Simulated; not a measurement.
The numbers below are computed, except where a source is named.
Kinetic energies: the exact non-interacting value of the Kohn-Sham orbitals and orbital-free approximations, as 100 (|E| - |E exact|)/|E exact|, negative where the magnitude is too small. Species: Ac2+ [Rn] 7s1; Am [Rn] 5f7 7s2; Cd7+ [Kr] 4d5. Level of theory: non-relativistic Kohn-Sham, exchange-only PBE, spin-polarised, spherical densities, point nucleus (a radial shooting solver on a logarithmic mesh with Libxc functionals). Every spin shell is full or empty, so the densities are truly spherical. Functionals are evaluated on that one density, not self-consistently.

| functional | Ac2+ | Am | Cd7+ |
|---|---|---|---|
| exact (hartree) | 23720.0 | 27694.4 | 5450.72 |
| Thomas-Fermi | -4.45 | -4.35 | -5.36 |
| TF + vW/9 | -0.65 | -0.64 | -0.66 |
| LC94 | +0.04 | +0.04 | +0.08 |
| APBEK | +0.06 | +0.06 | +0.14 |
| Perdew 92 | -0.64 | -0.63 | -0.66 |
| LKT | +15.30 | +14.93 | +19.61 |
| DePristo-Kress | -0.19 | -0.19 | -0.07 |
| Ernzerhof | -0.45 | -0.45 | -0.37 |

Run times: 3 timed runs behind this took 0.14 to 0.26 s of wall time each, on one thread (processor not recorded).
